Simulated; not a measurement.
Species: neutral astatine. Configuration: [Hg] 6p5.

Calculated with a radial shooting solver on a logarithmic mesh with Libxc functionals: Dirac Kohn-Sham, OLYP, spin-unpolarised, spherical densities, point nucleus; open shells fill j = l - 1/2 first.

Energy parts (eV):
| part | energy |
|---|---|
| total | -624104.65 |
| kinetic | 737144.07 |
| electron-nucleus | -1588330.58 |
| Hartree | 238611.56 |
| exchange-correlation | -11529.71 |

Orbitals (lengths in bohr, moments of r in powers of bohr):
orbital  occ.  eigenvalue (eV)      <r^2>
1s1/2       2        -95749.96  0.0003249
2s1/2       2        -17349.53   0.004850
2p1/2       2        -16681.76   0.003395
2p3/2       4        -14081.65   0.004570
3s1/2       2        -4233.675    0.03139
3p1/2       2        -3932.085    0.02843
3p3/2       4        -3345.705    0.03469
3d3/2       4        -2856.787    0.02630
3d5/2       6        -2733.375    0.02799
4s1/2       2        -997.1010     0.1488
4p1/2       2        -864.9243     0.1502
4p3/2       4        -718.2922     0.1801
4d3/2       4        -504.5792     0.1844
4d5/2       6        -477.2071     0.1945
4f5/2       6        -198.3487     0.2037
4f7/2       8        -191.8229     0.2095
5s1/2       2        -185.9657     0.6962
5p1/2       2        -138.7299     0.7825
5p3/2       4        -108.7852     0.9516
5d3/2       4         -41.7238      1.389
5d5/2       6         -37.7798      1.486
6s1/2       2         -18.9818      4.305
6p1/2       2          -8.5656      6.437
6p3/2       3          -5.5778      8.867

The highest occupied level is 6p3/2 at -5.578 eV. Summed over all electrons, <r^2> = 76.01 bohr^2, which gives a Langevin (diamagnetic) susceptibility term of -60.2 x 10^-6 cm^3/mol. For comparison, the ionisation energy in NIST's Atomic Spectra Database is 9.318 eV (measured). In exact Kohn-Sham theory the highest level is minus the ionisation energy, but local and semilocal functionals leave it too shallow, through self-interaction and a potential that decays too fast; potentials with the right tail come closer.

Beside tabulated values, note that spin-unpolarised runs miss the spin-polarisation part of the exchange energy of open shells.

The calculation behind this took 0.21 s of wall time on one thread (processor not recorded).
